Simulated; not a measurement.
The numbers below are computed, except where a source is named.
The fermium ion Fm72+, 28 electrons, occupied as [Ar] 3d10. Level of theory: Dirac Kohn-Sham, PBEsol, spin-unpolarised, spherical densities, point nucleus (a radial shooting solver on a logarithmic mesh with Libxc functionals).

Normalised radial functions P(r) = r R(r) (large component), r in bohr:

```
   r/bohr * 3d3/2 (the largest magnitude, 2.99, reaches the edge; | marks zero)
0.0006898 *
0.0008561 *
 0.001063 *
 0.001319 *
 0.001637 *
 0.002031 *
 0.002521 *
 0.003129 *
 0.003883 *
 0.004819 *
 0.005981 *
 0.007423 |*
 0.009213 |*
  0.01143 | *
  0.01419 |  *
  0.01761 |    *
  0.02186 |       *
  0.02713 |            *
  0.03367 |                  *
  0.04179 |                         *
  0.05186 |                                   *
  0.06437 |                                            *
  0.07989 |                                                   *
  0.09915 |                                                      *
   0.1231 |                                                  *
   0.1527 |                                        *
   0.1895 |                          *
   0.2352 |              *
    0.292 |     *
   0.3624 | *
   0.4497 *
```

3d3/2: eigenvalue -9390.7 eV, 0 radial nodes, <r> = 0.117 bohr, 90 % of the charge inside 0.181 bohr.

Timing: the run behind this took 0.08 s (wall time) on one thread (processor not recorded).
